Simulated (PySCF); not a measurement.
Al2(mu-OMe)2(F)4 (C2H6Al2F4O2), SMILES [F][Al]([F])[O]C.C[O][Al]([F])[F] (of the two monomers; the molecule is their bridged dimer), neutral, multiplicity 1.

Geometry optimised at B3LYP-D3(BJ)/def2-SVP. The isomer is the one that the SMILES or the coordinates give; other isomers of the formula were not compared. Other conformers were not sampled.

Two levels are set side by side: PBE/def2-SVP (PySCF) and PBE0/def2-SVP (PySCF). Same geometry, gas phase. Differences are taken from unrounded values.

```csv
quantity,PBE0
orbital gap (eV),9.51
highest occupied level (eV),-9.79
lowest empty level (eV),-0.28
mean polarisability (bohr³),55.8
```

Problem. What does PBE give, and how far is it from PBE0? (Estimate from the structure and the level; the computed values follow.)

Solution. 
| quantity | PBE | PBE minus PBE0 |
|---|---|---|
| orbital gap (eV) | 6.83 | -2.68 |
| highest occupied level (eV) | -8.00 | 1.79 |
| lowest empty level (eV) | -1.17 | -0.89 |
| mean polarisability (bohr³) | 59.9 | 4.0 |

PBE's occupied levels lie high since its potential decays too fast outside the molecule; exact exchange lowers them and widens the gap. PBE's more diffuse valence density responds more strongly to a field. Differences between two approximate levels are no errors against the true value.

Rough cost on one machine, each run with all the roots and properties that it gave: PBE0 against PBE within a factor of 2.
